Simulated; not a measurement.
Values are calculated unless marked as measured or tabulated.
Isoelectronic series with 25 electrons, all held in the configuration [Ar] 3d7, which need not be the ground one along the series. Level of theory: non-relativistic Kohn-Sham, LDA (Slater exchange, Perdew-Wang correlation), spin-polarised, spherical densities, point nucleus; open shells are filled with parallel spins first (spin-orbit coupling, left out, can overturn this in heavy ions) (a radial shooting solver on a logarithmic mesh with Libxc functionals). Total energies (hartree) and screening constants sigma, defined by e = -(Z - sigma)^2 / (2 n^2) hartree:

ion    E (hartree)  3d down   3d up  3p down   3p up
Ac64+  -19813.6807   20.030  19.921   18.124  18.042
Pu69+  -22249.8918   20.002  19.893   18.102  18.020
Es74+  -24827.7785   19.977  19.868   18.083  18.001
Rf79+  -27547.3392   19.955  19.846   18.066  17.985
Mt84+  -30408.5727   19.935  19.827   18.050  17.970
Fl89+  -33411.4779   19.917  19.810   18.037  17.956

Timing: 6 timed runs behind this took 0.11 to 0.12 s of wall time each (median 0.12 s), on one thread (processor not recorded).
